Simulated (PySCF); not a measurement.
# How the electrostatic solvation energy scales with the dielectric constant

System: CH6N, charge +1, singlet, at a GFN2-xTB geometry. Level: PBE0/cc-pVDZ run with PySCF. Sums are taken with unrounded values, so a last digit can differ.

IEF-PCM at a fixed geometry gives E(solvent) - E(gas) = -72.72 kcal/mol in dimethylsulfoxide (ε = 46.826). Other solvents: methanol (ε = 32.613), 2-propanol (ε = 19.264), tetrahydrofuran (ε = 7.4257), n-hexane (ε = 1.8819).

**Question.** Estimate the other solvents by scaling with f(ε) = 1 - 1/ε (Born, for a charge).

**Answer.** f = 0.9786 for dimethylsulfoxide; each estimate is -72.72 × f(ε)/0.9786.
| solvent | f(ε) | estimate (kcal/mol) | IEF-PCM run (kcal/mol) |
|---|---|---|---|
| methanol | 0.9693 | -72.03 | -72.01 |
| 2-propanol | 0.9481 | -70.45 | -70.40 |
| tetrahydrofuran | 0.8653 | -64.30 | -64.13 |
| n-hexane | 0.4686 | -34.82 | -34.44 |
A sphere with this energy has the Born radius q²f/(2|ΔE|) = 2.23 Å. Cavity and dispersion terms are in neither column.
